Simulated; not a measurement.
Ni18+, configuration [Ne].

All-electron calculation, Dirac Kohn-Sham, LDA (Slater exchange, Perdew-Wang correlation), spin-unpolarised, spherical densities, finite nucleus; Fermi nuclear charge, rms radius 3.7757 fm. Program: a radial shooting solver on a logarithmic mesh with Libxc functionals.

Energy parts (eV):
| part | energy |
|---|---|
| total | -36670.319 |
| kinetic | 37313.809 |
| electron-nucleus | -79927.535 |
| Hartree | 7077.845 |
| exchange-correlation | -1134.438 |

Orbitals (lengths in bohr, moments of r in powers of bohr; r(90%) holds 90 % of the orbital's charge):
orbital  occ.  eigenvalue (eV)      <r>  r(90%)
1s1/2       2        -8876.358  0.05413  0.0967
2s1/2       2        -1622.881   0.2408   0.372
2p1/2       2        -1506.209   0.2086   0.340
2p3/2       4        -1488.037   0.2116   0.344
3s1/2       0        -621.3166   0.5992   0.869
3p1/2       0        -585.2129   0.5825   0.862
3p3/2       0        -580.9752   0.5870   0.868

The highest occupied level is 2p3/2 at -1488.0 eV. Summed over all electrons, <r^2> = 0.4692 bohr^2, which gives a Langevin (diamagnetic) susceptibility term of -0.372 x 10^-6 cm^3/mol.

Timing: the run behind this took 0.05 s on one thread (processor not recorded).
